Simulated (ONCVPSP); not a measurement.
## Cl (Z = 17) ONCV: all-electron and pseudo phase curves

| Property | Result |
| --- | --- |
| Element | Cl (Z = 17) |
| Generator | ONCVPSP 4.0.1 |
| Type | optimised norm-conserving Vanderbilt (ONCV) |
| Functional | LDA (Perdew-Wang 92) |
| Relativity | scalar-relativistic |
| Frozen core | [He] |
| Valence charge | 15 |
| Reference configuration | 2s2 2p6 3s1 3p6 |
| Partial waves | 2s+3s: rc 0.80 bohr, ncon 4, nbas 9, qcut 19.5 1/bohr, 3 projectors, debl 2.7 Ha; 2p+3p: rc 0.65 bohr, ncon 4, nbas 7, qcut 18.2 1/bohr, 2 projectors |
| Local potential | polynomial inside 0.45 bohr (lpopt 5, dvloc0 2 Ha) |
| Core correction | none |

The phase is arctan(r·R′/R) of the radial function R(r), unwrapped; energies in Ha, scanned from -11 to 5 Ha. A pole is an energy at which the radial function vanishes at the test radius. The pseudo phase is shifted by a multiple of π to meet the all-electron one at the reference energy, and phase errors are pseudo minus all-electron; the curves can meet again beyond the range given. Levels narrower than the energy grid can be missing from the lists of poles.

| channel | radius (bohr) | reference energy (Ha) | poles, all-electron | poles, pseudo | unbroken range about the reference energy with phases within 0.05 rad | phase error 1 Ha above the reference energy (rad) |
| --- | --- | --- | --- | --- | --- | --- |
| s | 0.81 | -0.78 | -8.01 | -8.01 | the whole range | +0.000 |
| p | 0.66 | -0.34 | -4.40 | -4.40 | the whole range | +0.000 |

Phases in the p channel:

| E (Ha) | all-electron | pseudo |
| --- | --- | --- |
| -10.96 | 0.331 | 0.331 |
| -10.52 | 0.159 | 0.159 |
| -10.08 | -0.044 | -0.044 |
| -9.64 | -0.268 | -0.267 |
| -9.20 | -0.493 | -0.493 |
| -8.76 | -0.701 | -0.701 |
| -8.32 | -0.879 | -0.879 |
| -7.88 | -1.026 | -1.026 |
| -7.44 | -1.145 | -1.145 |
| -7.00 | -1.242 | -1.242 |
| -6.56 | -1.322 | -1.322 |
| -6.12 | -1.388 | -1.388 |
| -5.68 | -1.444 | -1.444 |
| -5.24 | -1.493 | -1.493 |
| -4.80 | -1.536 | -1.536 |
| -4.36 | -1.574 | -1.574 |
| -3.92 | -1.609 | -1.609 |
| -3.48 | -1.641 | -1.641 |
| -3.04 | -1.670 | -1.670 |
| -2.60 | -1.699 | -1.699 |
| -2.16 | -1.726 | -1.726 |
| -1.72 | -1.752 | -1.752 |
| -1.28 | -1.778 | -1.778 |
| -0.84 | -1.804 | -1.804 |
| -0.40 | -1.831 | -1.831 |
| 0.04 | -1.857 | -1.857 |
| 0.48 | -1.885 | -1.885 |
| 0.92 | -1.914 | -1.914 |
| 1.36 | -1.944 | -1.944 |
| 1.80 | -1.976 | -1.976 |
| 2.24 | -2.011 | -2.011 |
| 2.68 | -2.048 | -2.048 |
| 3.12 | -2.089 | -2.088 |
| 3.56 | -2.134 | -2.133 |
| 4.00 | -2.183 | -2.183 |
| 4.44 | -2.239 | -2.238 |
| 4.88 | -2.301 | -2.300 |

Timing: the ONCVPSP run behind this took 2.4 s of wall time on one thread (processor not recorded).
